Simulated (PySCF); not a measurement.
Screening by computed properties: pick the candidate that meets the target.

Species are written as SMILES; each is one conformer at its optimised geometry, gas phase, non-relativistic unless stated; the electronic structure was computed with PySCF and density fitting.

Dipoles, sizes and rotational constants follow the conformer. The torsions of the flexible species, by atom-mapped SMILES:
- `[CH2:1]=[CH:2][CH2:3][O:4][CH2:5][CH3:6]`: C1–C2–C3–O4 -131°, C2–C3–O4–C5 -177°, C3–O4–C5–C6 179°
- `[CH3:1][C:2](=[O:3])[c:4]1[cH:5][cH:6][o:7][cH:8]1`: C1–C2–C4–C5 0°
- `[CH3:1][C:2](=[O:3])[CH:4]([CH3:5])[CH3:6]`: C1–C2–C4–C5 -154°

Task: Wanted: HOMO–LUMO gap between 6 eV and 7.4 eV (B97-2/pcSseg-2) and dipole moment above 1.3 D (B97-2/pcSseg-2), at PBE0-D3(BJ)/def2-TZVP geometries. Which candidate meets both?
A. `C=CCOCC`
B. `C1CCOCC1`
C. `CC(=O)C(C)C`
D. `CC(=O)c1ccoc1`

Result: C. Computed values:
| species | HOMO–LUMO gap | dipole moment |
| --- | --- | --- |
| CC(=O)c1ccoc1 | 5.54 eV | 3.21 D |
| CC(=O)C(C)C | 6.39 eV | 2.91 D |
| C=CCOCC | 7.16 eV | 1.15 D |
| C1CCOCC1 | 7.64 eV | 1.46 D |

Cost: 4 timed runs behind this (B97-2/pcSseg-2 NMR shielding; inputs of 14 to 16 atoms) needed 54 to 83 s of wall time each, on one thread of Arm Neoverse V1 or Intel Xeon Platinum 8488C. The hosts were shared with other jobs.
